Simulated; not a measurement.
trans-Ni(NH3)2(tfac)2 (C10H14F6N2NiO4). Total charge 0; triplet. Geometry PBE-D4/def2-SVP, basis def2-TZVP.

```tsv
run	HOMO (eV)	LUMO (eV)
A	-8.80	0.52
B	-6.61	-1.62
C	-4.55	-2.59
D	-5.15	-2.35
```

Single mean-field runs in def2-TZVP are fitted with def2-universal-jkfit.

HOMO and LUMO are taken over both spins.

**Question.** The runs used PBE, PBE0, r2SCAN, ωB97X-V. Estimate which is which.

**Answer.** A ωB97X-V (range-separated); B PBE0 (25 % exact exchange); C PBE (0 % exact exchange); D r2SCAN (0 % exact exchange). Exact exchange lowers occupied and raises empty levels; among semilocal functionals meta-GGAs tend to open the gap a little, and such runs are hard to tell apart. The gap grows from 1.96 eV (PBE) to 9.31 eV (ωB97X-V).

Run times: 4 timed runs behind this (inputs of 37 atoms) needed 34 to 70 s of wall time each, on one NVIDIA H100 GPU, with 2 threads of AMD EPYC 7R13. The hosts and some GPUs were shared with other jobs. The program was a development build.
